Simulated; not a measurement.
One start relaxed at several levels (unnamed code in def2-TZVP; the program runs unrestricted): Al(OSiH3)2, multiplicity 2.

```xyz
11

Al    -0.0409    -0.5029     0.0464
O     -1.4191    -0.0774     0.9432
Si    -2.7640     0.4257     1.7675
H     -2.7515    -0.3744     2.9870
H     -3.8418     0.1718     0.8841
H     -2.5795     1.8534     1.9970
O      1.3827    -0.4348    -0.8764
Si     2.7339    -0.2661    -1.7884
H      2.5449    -1.1088    -2.9517
H      3.8011    -0.7990    -0.9256
H      2.9342     1.1126    -2.0830
```
Charge 0, spin multiplicity 2.

Bonds are judged by distance (1.2 times the sum of covalent radii, 1.32 for bridging hydrogen, 1.5 where pieces are held stiffly; atoms across a flat four-ring of two O, N, S or halogen bridges, and doubly bridged s-block atoms, are not joined).

The multiplicity alone is fixed; the levels may sit in different spatial states.

| level | first stationary point | lowering from it (kcal/mol) | final structure | point group | Al–O bonds (Å) | O–Si bonds (Å) | Si–H bonds (Å) | lowest mode (cm⁻¹) | rough cost (core-s, shared machine) |
|---|---|---|---|---|---|---|---|---|---|
| PBE | very flat minimum (lowest mode 16 cm⁻¹; its symmetry is not resolved) | 0.0 | same bonds, bent, 120° | C1 | 1.700 to 1.701 | 1.646 | 1.495 to 1.498 | 16 | 900 |
| r2SCAN | not proven a minimum (small imaginary modes left: 12i cm⁻¹) | 0.0 | same bonds, bent, 120° | C2 | 1.685 | 1.629 | 1.485 to 1.486 | 12i | 900 |
| B3LYP (VWN5) | very flat minimum (lowest mode 15 cm⁻¹; its symmetry is not resolved) | 0.0 | same bonds, bent, 121° | C1 | 1.688 | 1.633 | 1.483 to 1.484 | 15 | 2000 |

At the end point <S²> = 0.75.
PBE, B3LYP (VWN5): No other multiplicity that converged ends lower.
